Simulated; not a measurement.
`C[O][In]([CH3])[F]` and `COB(C)F` differ in one element.

PBE0-D4/def2-TZVP geometries, multiplicity 1. Each molecule was computed in one conformer, which needn't be the lowest.

Elements past krypton have def2 core potentials.

```
                             property  `C[O][In]([CH3])[F]`
   LUMO energy (PBE0/def2-TZVPP) / eV                 -1.22
    HOMO energy (PBE/def2-TZVPP) / eV                 -6.04
    LUMO energy (PBE/def2-TZVPP) / eV                 -2.11
  HOMO energy (B3LYP/def2-TZVPP) / eV                 -7.31
  LUMO energy (B3LYP/def2-TZVPP) / eV                 -1.56
HOMO energy (ωB97M-V/def2-TZVPP) / eV                 -9.94
```

(1) Give the same properties after the change, and the shifts. (Best estimate.)

## Answers

(1) The program gave:
```
                             property  `COB(C)F`  shift
   LUMO energy (PBE0/def2-TZVPP) / eV       0.83   2.05
    HOMO energy (PBE/def2-TZVPP) / eV      -7.44  -1.40
    LUMO energy (PBE/def2-TZVPP) / eV      -0.05   2.06
  HOMO energy (B3LYP/def2-TZVPP) / eV      -8.77  -1.46
  LUMO energy (B3LYP/def2-TZVPP) / eV       0.49   2.05
HOMO energy (ωB97M-V/def2-TZVPP) / eV     -11.42  -1.48
```

With PBE0 the HOMO falls by 1.48 eV and the LUMO rises by 2.05 eV, so the gap widens by about 3.53 eV. PBE moves the HOMO by -1.40 eV and ωB97M-V by -1.48 eV.

B3LYP here is the variant with VWN-RPA as its local correlation; programs differ in this.

Positive LUMOs are unbound, so they and the gaps depend on the basis.

Wall times of runs on species here (11 atoms): PBE0-D4/def2-TZVPP single point (2 runs), 2.4 to 3.1 s each; B97M-V/def2-TZVPP single point (2 runs), 8.5 to 11 s each; wB97M-V/def2-TZVPP single point (2 runs), 9.5 to 11 s each; PBE0-D4/def2-TZVP relaxation (2 runs), 42 to 54 s each; PBE0-D4/def2-TZVP vibrational analysis (2 runs), 2.1 to 2.9 min each. They ran on 4 threads of Arm Neoverse V1 or Arm Neoverse V2. The hosts were shared, so the times are rough. The program was a development build.
